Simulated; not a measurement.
`F[SiH2][CH2][GeH3]` → `C[SiH](F)[GeH3]`  (isomerisation)

Calculated with an electronic-structure code (gas phase, PBE0-D4/def2-TZVP geometries, no zero-point term in ΔE). CBS: MP2 limit from def2 TZ/QZ plus the TZ coupled-cluster correction, frozen cores. Functionals use def2-TZVPP. For Ge outer-core shells are correlated without core-valence functions, which leaves a few kJ/mol of doubt a bond. Scalar relativity is left out up to krypton. One conformer a species, not always the lowest.

`F[SiH2][CH2][GeH3]`:

```xyz
11

F    -0.548   -1.266    2.612
Si   -0.773   -0.889    1.069
C     0.577    0.229    0.481
Ge    0.404    0.752   -1.404
H    -0.782   -2.159    0.302
H    -2.096   -0.224    0.967
H     1.546   -0.263    0.604
H     0.590    1.143    1.082
H     1.576    1.669   -1.791
H    -0.919    1.504   -1.623
H     0.424   -0.497   -2.301
```

`C[SiH](F)[GeH3]`:

Z-matrix (Å, degrees):
```
C
Si 1 1.858
H 1 1.094 2 110.0
H 1 1.093 2 110.7 3 119.4
H 1 1.092 2 111.3 3 -119.8
F 2 1.609 1 108.8 3 -177.7
Ge 2 2.382 1 112.3 3 62.6
H 2 1.488 1 110.4 3 -60.8
H 7 1.539 2 111.0 1 57.3
H 7 1.540 2 109.7 1 -61.8
H 7 1.537 2 111.6 1 178.4
```

| level | ΔE (kJ/mol) |
| --- | --- |
| PBE0 | -27.6 |
| HF/def2-TZVPP | -12.1 |
| SCS-MP2/def2-TZVPP | -8.5 |
| SCS-MP2/def2-QZVPP | -9.2 |

Q: What does CCSD(T)/CBS give? (An estimate is asked.)

A: Computed: -15.8 kJ/mol. The listed levels differ from it by -11.8, 3.7, 7.3, 6.6 kJ/mol.

Largest T1 diagnostic among the species: 0.012.

Leaving LDA and LC-ωPBE aside and taking each functional with its dispersion term where it has one, the values, not all of them listed here, spread over 13.2 kJ/mol, from PBE-D4 to PBE-QIDH. From BLYP to BHLYP (50 % exact exchange), in def2-TZVPP and without D4, ΔE moves by +8.7 kJ/mol.

CCSD(T)/CBS has its own doubt, a few kJ/mol and more with outer-core shells, so smaller differences from it don't rank the levels.

Wall times of runs on species here (11 atoms): PBE-D4/def2-TZVPP single point (2 runs), 2.5 to 3.1 s each; LC-wPBE/def2-TZVPP single point, 2.9 s; PBE0-D4/def2-TZVPP single point (2 runs), 2.7 to 3.2 s each; MP2/def2-QZVPP single point (2 runs), 21 to 27 s each; CCSD(T)/def2-TZVPP single point (2 runs), 1.8 to 2.1 min each; PBE0-D4/def2-TZVP vibrational analysis (2 runs), 2.2 to 3 min each. They ran on 4 threads of Intel Xeon Platinum 8259CL (where recorded). Some hosts were shared with other jobs. The program was a development build.
